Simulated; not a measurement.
Isomers of C$_{2}$H$_{5}$BFN, relaxed with PBE0-D4/def2-TZVP; electronic energies, one conformer each and not always the lowest. Functionals use def2-TZVPP; CBS adds triple-zeta CCSD(T) − MP2 to the MP2 limit of def2-TZVPP and def2-QZVPP.

(1) Order them by energy at frozen-core CCSD(T)/CBS, lowest first. (Estimate.)
A. `B/C=C(/N)F`
B. `CN1BC1F`
C. `C=NB(C)F`

(2) How do B3LYP-D4, r2SCAN-D4, B2PLYP, ωB97M-V place them (kcal/mol, against `C=NB(C)F`)? (Estimate.)

Results:

(1) C (0.0 kcal/mol), A (64.0 kcal/mol), B (67.5 kcal/mol).

(2) The program gave:
```csv
isomer,B3LYP-D4,r2SCAN-D4,B2PLYP,ωB97M-V
`B/C=C(/N)F`,61.8,59.6,63.0,61.5
`CN1BC1F`,68.4,66.5,68.7,66.0
```

B3LYP here is the variant with VWN-RPA as its local correlation; programs differ in this.

Wall-clock times of runs on species here: PBE0-D4/def2-TZVP vibrational analysis (3 runs), 2.3 to 9.2 min each. They ran on 2 threads of various AMD EPYC and Intel Xeon processors. Shared hosts; development build.
